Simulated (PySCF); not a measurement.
C₂H₃O₂ (SMILES CO[C-]=O), charge -1, singlet, at a GFN2-xTB geometry. Base run: CASSCF(2,4)/6-31G* in PySCF.

PySCF was given this input:
```python
from pyscf import gto, scf, mcscf
import numpy

mol = gto.M(
    atom='''
C    -1.154129   -0.133685   -0.004759
O    -0.726708   -1.119467    0.601489
O     0.009632    0.801733   -0.467424
C     1.286913    0.412188   -0.148326
H     1.794436    1.158845    0.491028
H     1.240270   -0.545558    0.407536
H     1.905198    0.257566   -1.052575
''',
    basis='6-31g*',
    charge=-1,
    spin=0,
    verbose=4,
)

mf = scf.RHF(mol)
mf.kernel()
mc = mcscf.CASSCF(mf, 4, 2)
mc.fix_spin_(ss=0.0)
mc.kernel()
occ = numpy.linalg.eigvalsh(mc.fcisolver.make_rdm1(mc.ci, mc.ncas, mc.nelecas))[::-1]
ss = mc.fcisolver.spin_square(mc.ci, mc.ncas, mc.nelecas)[0]
print('natural occupations', occ.round(4), ' <S^2>', round(ss, 4))
```

Each row names what was changed in the base input (with any setting that the change needs).

```csv
change,ΔE vs base (mEh),natural occupations,<S^2> of the state,core-seconds (rough)
base,0.000,1.95 0.03 0.01 0.01,0.00,20
"active space = 4 electrons, 5 orbitals",-35.028,1.98 1.96 0.04 0.02 0.00,0.00,10
"active space = 4 electrons, 6 orbitals",-43.805,1.98 1.96 0.04 0.02 0.00 0.00,0.00,10
start = MP2 natural orbitals,…,…,0.00,6
orbitals = fixed (CASCI); correction = SC-NEVPT2,…,1.99 0.01 0.00 0.00,0.00,0.9
fix_spin_ = off,0.000,1.95 0.03 0.01 0.01,0.00,9
"active space = 6 electrons, 8 orbitals",…,…,0.00,40
solver = newton,0.000,1.95 0.03 0.01 0.01,0.00,10
orbitals = fixed (CASCI),27.384,1.99 0.01 0.00 0.00,0.00,0.7
state_average = 2 states,24.010,-,-,6
"active space = 6 electrons, 4 orbitals",2.850,2.00 1.99 1.95 0.05,0.00,10
```

Task: Complete the blanks.

Result: 
- start = MP2 natural orbitals, ΔE vs base (mEh): 1.786
- start = MP2 natural orbitals, natural occupations: 1.95 0.04 0.00 0.00
- orbitals = fixed (CASCI); correction = SC-NEVPT2, ΔE vs base (mEh): -587.5
- active space = 6 electrons, 8 orbitals, ΔE vs base (mEh): -54.276
- active space = 6 electrons, 8 orbitals, natural occupations: 1.98 1.97 1.95 0.04 0.03 0.01 0.01 0.01

Active orbitals are taken around the Fermi level unless the row says otherwise; CASSCF can end in different local minima, and two programs can end on different orbitals. State-averaged rows give the lowest state.
